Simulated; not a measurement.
Reactions of BrH5O2Si2 (`O[SiH](Br)O[SiH3]`).

Calculated with an electronic-structure code (gas phase, PBE0-D4/def2-TZVP geometries, no zero-point term in ΔE). CCSD(T)/CBS adds triple-zeta CCSD(T) − MP2 to the extrapolated MP2 energy (def2 sets, frozen cores). This one scheme is used for every species. DFT in def2-TZVPP. B3LYP here is the variant with VWN-RPA as its local correlation; programs differ in this. For Br, Ge outer-core shells are correlated without core-valence functions, which leaves a few kJ/mol of doubt a bond. Scalar relativity is left out up to krypton. One conformer a species, not always the lowest.

```tsv
reaction	B2PLYP (kJ/mol)	PBE0-D4 (kJ/mol)	B3LYP-D4 (kJ/mol)	CCSD(T)/CBS(def2) (kJ/mol)
`O[SiH](Br)O[SiH3]` + CH₃NH₂ → `CN[SiH](O)Br` + `O[SiH3]`	64	59	64	63
`O[SiH](Br)O[SiH3]` + H₂O → `O[SiH](O)Br` + `O[SiH3]`	16	18	21	23
`O[SiH](Br)O[SiH3]` + H₂ → `[SiH3]O[SiH2]Br` + H₂O	96	91	98	95
`O[SiH](Br)O[SiH3]` + `O[SiH3]` → `[SiH3]O[SiH](Br)O[SiH3]` + H₂O	-16	-20	-23	-24
`O[SiH](Br)O[SiH3]` → `O[SiH3]` + `O[Si]Br`	253	261	253	267
`O[SiH](Br)O[SiH3]` → `O[Si](O)([SiH3])Br`	112	89	106	109
`O[SiH](Br)O[SiH3]` + `C=NCS` → `C=N[SiH](O)Br` + `[SiH3]OCS`	117	114	115	121
`O[SiH](Br)O[SiH3]` + `N=[C]1[CH2][GeH2]1` → `[SiH3]/N=[C]1/[CH2][GeH2]1` + `O[SiH](O)Br`	50	46	50	53
`O[SiH](Br)O[SiH3]` + `O[CH2][ZnH]` → `[SiH3]O[CH2][ZnH]` + `O[SiH](O)Br`	7	8	10	9
`O[SiH](Br)O[SiH3]` + CH₃OH → `CO[SiH](O)Br` + `O[SiH3]`	15	16	17	17
```

Largest T1 diagnostic: 0.014, for `O[CH2][ZnH]`.

Wall-clock times of runs on species here (2 to 13 atoms): PBE0-D4/def2-TZVPP single point (20 runs), 0.05 to 9.6 s each on 2 to 4 threads, plus one NVIDIA H100 GPU for one of the runs; PBE0-D4/def2-TZVP vibrational analysis (15 runs), 0.15 s to 3 min each on 2 to 4 threads, plus one NVIDIA H100 GPU for one of the runs. They ran on various AMD EPYC, Arm Neoverse and Intel Xeon processors (where recorded). Some hosts and some GPUs were shared with other jobs. The program was a development build.
